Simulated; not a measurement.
Consider the ligand exchange at the Si–O bond: `BO[SiH](C)C` + `CNC` → `CN(C)[SiH](C)C` + `BO`.

Program: an electronic-structure code. Geometries: PBE0-D4/def2-TZVP. ΔE: electronic, gas phase. CBS: MP2 limit from def2 TZ/QZ plus the TZ coupled-cluster correction, frozen cores. This one scheme is used for every species. One conformer a species, not always the lowest.

`BO[SiH](C)C`:

Cartesian coordinates in Å:
```
B 0.678 -2.105 -0.920
O -0.029 -1.496 0.043
Si -0.631 0.045 0.260
C -0.187 1.153 -1.167
C 0.043 0.675 1.873
H 0.966 -3.261 -0.768
H 1.016 -1.503 -1.908
H -2.108 -0.109 0.345
H -0.621 2.145 -1.012
H -0.569 0.762 -2.113
H 0.895 1.270 -1.263
H 1.129 0.789 1.826
H -0.389 1.649 2.117
H -0.193 -0.014 2.687
```

`CNC`:

Cartesian coordinates in Å:
```
C -1.197 -0.155 0.063
N 0.082 -0.457 -0.537
C 1.147 0.379 -0.035
H -1.955 -0.849 -0.305
H -1.505 0.854 -0.226
H -1.196 -0.196 1.166
H 0.310 -1.431 -0.387
H 0.964 1.417 -0.329
H 2.099 0.076 -0.475
H 1.251 0.362 1.064
```

`CN(C)[SiH](C)C`:

Cartesian coordinates in Å:
```
C 1.539 -0.832 0.714
N 0.647 -0.619 -0.396
C 0.445 -1.801 -1.196
Si -0.526 0.648 -0.402
C -2.058 0.284 0.617
C 0.253 2.233 0.209
H 2.518 -1.182 0.362
H 1.162 -1.583 1.427
H 1.703 0.097 1.264
H -0.200 -1.578 -2.049
H -0.016 -2.626 -0.630
H 1.401 -2.170 -1.590
H -0.949 0.789 -1.826
H -2.546 -0.634 0.280
H -1.808 0.162 1.675
H -2.785 1.097 0.537
H 1.174 2.458 -0.334
H 0.485 2.191 1.276
H -0.440 3.066 0.061
```

`BO`:

```xyz
5

B    -0.370    0.171    0.105
O     0.592   -0.773    0.087
H    -1.353   -0.073    0.741
H    -0.228    1.202   -0.495
H     1.359   -0.528   -0.437
```

```csv
level,ΔE (kJ/mol)
CCSD/def2-TZVPP,47.2
CCSD/CBS(def2),48.9
```

Problem. What does CCSD(T)/CBS give? (Best estimate.)

Solution. Computed: +45.4 kJ/mol. The listed levels differ from it by 1.8, 3.5 kJ/mol.

Largest T1 diagnostic among the species: 0.014.

The D4 term adds −9.5 kJ/mol with B3LYP and −5.7 kJ/mol with PBE0; it sums over pairs of atoms, weighted by their polarisabilities, and B3LYP, whose exchange is more repulsive, gets the larger term. In def2-TZVPP, CCSD(T) changes the Hartree–Fock value by −23.1 kJ/mol (the triples alone add −3.4 kJ/mol) and MP2 changes it by −26.0 kJ/mol.

B3LYP here is the variant with VWN-RPA as its local correlation; programs differ in this.

CCSD(T)/CBS has its own doubt, a few kJ/mol and more with outer-core shells, so smaller differences from it don't rank the levels.

Wall-clock times of runs on species here (5 to 19 atoms): PBE0-D4/def2-TZVPP single point (4 runs), 0.65 to 11 s each on 2 to 4 threads, plus one NVIDIA H100 GPU for one of the runs; PBE0-D4/def2-TZVP relaxation (4 runs), 3.9 to 30 s each on 2 to 4 threads, plus one NVIDIA H100 GPU for one of the runs; CCSD(T)/def2-TZVPP single point (4 runs), 2.5 s to 4.8 min each on 2 to 4 threads, plus one NVIDIA H100 GPU for one of the runs; PBE0-D4/def2-TZVP vibrational analysis (2 runs), 13 to 67 s each on 2 threads. They ran on AMD EPYC 7R13 or Arm Neoverse V1 (where recorded). Some hosts and some GPUs were shared, and the program was a development build.
